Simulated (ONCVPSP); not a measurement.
# Logarithmic derivatives: Cd, ONCV

```
Element                 : Cd
Generator               : ONCVPSP 4.0.1
Type                    : optimised norm-conserving Vanderbilt (ONCV)
Functional              : PBE
Relativity              : scalar-relativistic
Frozen core             : [Ar] 3d10 4s2
Valence charge          : 18
Reference configuration : 4p6 4d10 5s1.5 5p0.5
Partial waves           : 5s: rc 2.35 bohr, ncon 5, nbas 8, qcut 2.8 1/bohr, 2 projectors, debl 3.3 Ha; 4p+5p: rc 1.80 bohr, ncon 5, nbas 9, qcut 7.3 1/bohr, 3 projectors, debl 3.2 Ha; 4d: rc 1.15 bohr, ncon 4, nbas 8, qcut 7.7 1/bohr, 2 projectors, debl 1.8 Ha
Local potential         : polynomial inside 0.95 bohr (lpopt 5, dvloc0 0 Ha)
Core correction         : polynomial model core, fcfact 0.55
```

The phase is arctan(r·R′/R) of the radial function R(r), unwrapped; energies in Ha, scanned from -4 to 5 Ha. A pole is an energy at which the radial function vanishes at the test radius. The pseudo phase is shifted by a multiple of π to meet the all-electron one at the reference energy, and phase errors are pseudo minus all-electron; the curves can meet again beyond the range given. Levels narrower than the energy grid can be missing from the lists of poles. n/a: not evaluated, since a narrow level or a reset projector energy made the automatic matching unsafe.

```tsv
channel	radius (bohr)	reference energy (Ha)	poles, all-electron	poles, pseudo	unbroken range about the reference energy with phases within 0.05 rad	phase error 1 Ha above the reference energy (rad)
s	2.38	-0.23	1.11	1.10, 4.57	n/a	n/a
p	1.83	-0.06	-2.33, 4.67	-2.33, 4.67	the whole range	+0.000
d	1.17	-0.47	3.13	3.13	the whole range	+0.000
```

Note: ghosts flagged at negative energy: s at -196.0 eV; GHOST(+) flagged for s at 127.7 eV. A true bound ghost makes a file unfit for plane-wave use.

Phases in the d channel:

```
E (Ha)  all-electron  pseudo
 -3.98         0.960   0.959
 -3.74         0.913   0.912
 -3.50         0.857   0.856
 -3.26         0.789   0.789
 -3.02         0.707   0.707
 -2.78         0.607   0.607
 -2.54         0.483   0.483
 -2.30         0.332   0.332
 -2.06         0.153   0.153
 -1.82        -0.049  -0.050
 -1.58        -0.262  -0.262
 -1.34        -0.466  -0.466
 -1.10        -0.648  -0.648
 -0.86        -0.803  -0.803
 -0.62        -0.930  -0.930
 -0.38        -1.033  -1.033
 -0.14        -1.118  -1.118
  0.10        -1.188  -1.188
  0.34        -1.246  -1.246
  0.58        -1.296  -1.296
  0.82        -1.338  -1.338
  1.06        -1.374  -1.374
  1.30        -1.406  -1.406
  1.54        -1.435  -1.435
  1.78        -1.460  -1.460
  2.02        -1.484  -1.484
  2.26        -1.505  -1.505
  2.50        -1.524  -1.525
  2.74        -1.543  -1.543
  2.98        -1.560  -1.560
  3.22        -1.577  -1.577
  3.46        -1.593  -1.593
  3.70        -1.608  -1.608
  3.94        -1.623  -1.623
  4.18        -1.638  -1.638
  4.42        -1.653  -1.653
  4.66        -1.667  -1.668
  4.90        -1.683  -1.683
```

Run time: the ONCVPSP run behind this needed 5.3 s of wall time on one thread (processor not recorded).
